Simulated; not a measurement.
Species: Sg III. Configuration: [Rn] 5f14 6d3 7s1. Method: scalar-relativistic Kohn-Sham, PBE, spin-polarised, spherical densities, point nucleus; open shells are filled with parallel spins first (spin-orbit coupling, left out, can overturn this in heavy ions); computed with a radial shooting solver on a logarithmic mesh with Libxc functionals.

Unscreened Slater integrals over Kohn-Sham orbitals (cm^-1). They are taken over the spin-up orbitals.

| integral | value |
|---|---|
| F0(6d,6d) | 96584 |
| F2(6d,6d) | 51444 |
| F4(6d,6d) | 34267 |
| F0(6d,7s) | 82828 |
| G2(6d,7s) | 31957 |
| F0(6d,5f) | 120980 |
| F2(6d,5f) | 35200 |
| F4(6d,5f) | 17496 |
| G1(6d,5f) | 14429 |
| G3(6d,5f) | 11936 |
| G5(6d,5f) | 9322.8 |
| F0(6d,6p) | 112510 |
| F2(6d,6p) | 53620 |
| G1(6d,6p) | 58785 |
| G3(6d,6p) | 36855 |
| F0(7s,7s) | 75282 |
| F0(7s,5f) | 95285 |
| G3(7s,5f) | 4832.0 |
| F0(7s,6p) | 90590 |
| G1(7s,6p) | 11220 |
| F0(5f,5f) | 230190 |
| F2(5f,5f) | 115730 |
| F4(5f,5f) | 76364 |
| F6(5f,5f) | 56414 |
| F0(5f,6p) | 167990 |
| F2(5f,6p) | 69344 |
| G2(5f,6p) | 38258 |
| G4(5f,6p) | 29334 |
| F0(6p,6p) | 144280 |
| F2(6p,6p) | 79018 |

Derived for the open shells (J is the average intra-shell exchange parameter used in DFT+U). 6d: Racah B = F2/49 - 5 F4/441 = 661.4 cm^-1, C = 35 F4/441 = 2720 cm^-1, C/B = 4.11, F4/F2 = 0.666, J = (F2 + F4)/14 = 6122 cm^-1.

Cost: the calculation behind this took 0.43 s on one thread (processor not recorded).
